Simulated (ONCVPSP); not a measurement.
# Pseudopotential generation for Bi: ONCV, PBEsol, scalar-relativistic.

ONCVPSP 4.0.1 input, shortened (lines: element, Z, core and valence counts, functional; n l f; lmax; l rc ep ncon nbas qcut; lloc lpopt rc5 dvloc0; l nproj debl; icmod fcfact rcfact), PBEsol, scalar-relativistic:

```
  Bi 83.00   12    3  -116133      upf
    1    0    2.00
    2    0    2.00
    2    1    6.00
    3    0    2.00
    3    1    6.00
    3    2   10.00
    4    0    2.00
    4    1    6.00
    4    2   10.00
    4    3   14.00
    5    0    2.00
    5    1    6.00
    5    2   10.00
    6    0    2.00
    6    1    3.00
    2
    0    1.70    0.00    3    6    4.20
    1    2.15    0.00    4    7    3.00
    2    1.20    0.00    3    6    8.70
    4    2    0.90    2.00
    0    1    1.60
    1    2    2.60
    2    2    1.00
    3    4.50    1.45
```

All-electron outer shells of the reference configuration (PBEsol, scalar-relativistic, ld1.x):

```
shell  level (eV)  outermost node (bohr)  outermost maximum (bohr)
   4f     -152.63                      –                      0.34
   5p      -95.82                   0.48                      0.86
   5d      -27.06                   0.51                      1.03
   6s      -14.53                   0.98                      1.86
   6p       -4.60                   1.14                      2.44
```

(1) Is a potential produced?

Answers

(1) No. ONCVPSP 4.0.1 stopped with "ERROR pspot: first pseudo wave function has node, program will stop": the optimised pseudo-wave of the first projector has a node, so the radial equation cannot be inverted for a potential. It happened in the s channel.

Timing: the ONCVPSP run behind this lasted 0.24 s of wall time on one thread (processor not recorded).
